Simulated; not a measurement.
Reactions of `[SiH3][CH2][Zn][GaH2]`.

Isolated molecules relaxed with PBE0-D4/def2-TZVP; ΔE leaves out vibrations. CBS: MP2 limit from def2 TZ/QZ plus the TZ coupled-cluster correction, frozen cores. Functionals use def2-TZVPP. def2 core potentials past Kr. For Ga, Sn outer-core shells are correlated without core-valence functions, which leaves a few kJ/mol of doubt a bond. Scalar relativity is left out up to krypton. One conformer a species, not always the lowest. Close contacts that the SMILES don't draw, and that count in the energies: Ga···S 2.70 Å in `N[SiH](S)[GaH2]`.

| reaction | CCSD/CBS(def2) (kJ/mol) | r2SCAN-D4 (kJ/mol) | ωB97X-V (kJ/mol) | HF/CBS(def2) (kJ/mol) |
| --- | --- | --- | --- | --- |
| `[SiH3][CH2][Zn][GaH2]` + `N[SiH](F)S` → `[F][Zn][CH2][SiH3]` + `N[SiH](S)[GaH2]` | 103 | 89 | 99 | 137 |
| `[SiH3][CH2][Zn][GaH2]` + `[CH3][SnH2][F]` → `[CH3][SnH2][GaH2]` + `[F][Zn][CH2][SiH3]` | -34 | -30 | -29 | -26 |
| `[SiH3][CH2][Zn][GaH2]` + `N=[CH][AlH][F]` → `[F][Zn][GaH2]` + `N=[CH][AlH][CH2][SiH3]` | 74 | 72 | 70 | 67 |
| `[SiH3][CH2][Zn][GaH2]` + `CC(=O)F` → `C[C](=O)[GaH2]` + `[F][Zn][CH2][SiH3]` | -20 | -9 | -8 | -2 |
| `[SiH3][CH2][Zn][GaH2]` + `N=C(N)F` → `N=[C](N)[GaH2]` + `[F][Zn][CH2][SiH3]` | -68 | -51 | -55 | -48 |
| `[SiH3][CH2][Zn][GaH2]` + `FCC[SiH3]` → `[SiH3]C[CH2][GaH2]` + `[F][Zn][CH2][SiH3]` | -110 | -105 | -101 | -77 |

(1) Give the CCSD(T)/CBS values in the same order. (An estimate is asked.)

Largest T1 diagnostic: 0.017, for `C[C](=O)[GaH2]`.

## Answers

(1) The calculation gave: 96, -34, 74, -22, -71, -114 kJ/mol.

Wall times of runs on species here (5 to 13 atoms): PBE0-D4/def2-TZVPP single point (15 runs), 1.1 to 7 s each on 2 to 4 threads, plus one NVIDIA H100 GPU for one of the runs; PBE0-D4/def2-TZVP vibrational analysis (13 runs), 36 s to 4.2 min each on 2 to 4 threads, plus one NVIDIA H100 GPU for 2 of the runs. They ran on various AMD EPYC, Arm Neoverse and Intel Xeon processors (where recorded). Some hosts and some GPUs were shared, so the times are rough. The program was a development build.
